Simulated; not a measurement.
Program: an electronic-structure code. Geometries: PBE0-D4/def2-TZVP. ΔE: electronic, gas phase. CCSD(T)/CBS adds triple-zeta CCSD(T) − MP2 to the extrapolated MP2 energy (def2 sets, frozen cores). DFT in def2-TZVPP. B3LYP here is the variant with VWN-RPA as its local correlation; programs differ in this. One conformer a species, not always the lowest.

Consider the substitution at a C–C bond: `CC(C)CCl` + `NB(F)[SiH2]Cl` → `CNB(F)[SiH2]Cl` + `CCCCl`.

`CC(C)CCl`:

Z-matrix (Å, degrees):
```
C
C 1 1.524
H 1 1.092 2 110.6
H 1 1.094 2 110.9 3 -119.2
H 1 1.093 2 111.7 3 120.2
C 2 1.519 1 111.3 3 57.7
C 2 1.517 1 108.6 3 -178.5
H 2 1.096 1 108.6 3 -62.0
H 6 1.092 2 110.7 1 -59.6
H 6 1.091 2 111.4 1 180.0
H 6 1.095 2 110.6 1 59.8
Cl 7 1.787 2 112.9 1 173.0
H 7 1.090 2 111.2 1 53.8
H 7 1.092 2 111.1 1 -67.5
```

`NB(F)[SiH2]Cl`:

Cartesian coordinates in Å:
```
N -0.404 -0.073 1.568
B 0.213 -0.673 0.482
F 0.792 -1.873 0.636
Si 0.251 0.237 -1.330
Cl -0.732 2.057 -1.142
H -0.850 0.826 1.497
H -0.443 -0.495 2.483
H 1.626 0.529 -1.809
H -0.455 -0.535 -2.385
```

`CNB(F)[SiH2]Cl`:

Cartesian coordinates in Å:
```
C 0.975 0.550 1.815
N 0.570 0.046 0.521
B -0.665 0.211 -0.084
F -1.631 0.901 0.547
Si -1.022 -0.581 -1.912
Cl 0.713 -1.558 -2.515
H 0.145 1.094 2.266
H 1.257 -0.265 2.487
H 1.825 1.232 1.726
H 1.273 -0.477 0.021
H -1.328 0.436 -2.951
H -2.112 -1.590 -1.921
```

`CCCCl`:

Cartesian coordinates in Å:
```
C 0.345 0.196 -1.237
C 0.572 0.105 0.260
C -0.633 -0.379 1.035
Cl -2.005 0.766 0.936
H -0.453 0.903 -1.470
H 1.250 0.529 -1.749
H 0.064 -0.776 -1.652
H 0.884 1.075 0.659
H 1.387 -0.598 0.473
H -0.409 -0.490 2.095
H -1.001 -1.330 0.650
```

(1) Is it downhill or uphill in electronic energy at CCSD(T)/CBS, and by how much? (Best estimate.)

(2) What do these levels give: PBE-D4, r2SCAN-D4, B3LYP-D4, PBE, SCS-MP2/def2-QZVPP, MP2/CBS(def2)? (An estimate is asked.)

Largest T1 diagnostic among the species: 0.012.

Results:

(1) Computed: Uphill: ΔE = +0.37 eV.

(2) Computed: PBE-D4 0.31, r2SCAN-D4 0.35, B3LYP-D4 0.30, PBE 0.29, SCS-MP2/def2-QZVPP 0.37, MP2/CBS(def2) 0.41 eV.

In def2-TZVPP, CCSD(T) changes the Hartree–Fock value by +0.07 eV (the triples alone add +0.01 eV) and MP2 changes it by +0.12 eV.

Wall times of runs on species here (9 to 14 atoms): PBE-D4/def2-TZVPP single point (4 runs), 2.2 to 4.5 s each on 2 to 4 threads, plus one NVIDIA H100 GPU for one of the runs; r2SCAN-D4/def2-TZVPP single point (4 runs), 3.2 to 7.5 s each on 2 to 4 threads, plus one NVIDIA H100 GPU for one of the runs; MP2/def2-QZVPP single point (4 runs), 4.9 to 47 s each on 2 to 4 threads, plus one NVIDIA H100 GPU for one of the runs; PBE0-D4/def2-TZVP vibrational analysis (2 runs), 3.3 to 5 min each on 2 to 4 threads. They ran on various AMD EPYC, Arm Neoverse and Intel Xeon processors. The hosts and some GPUs were shared with other jobs. The program was a development build.
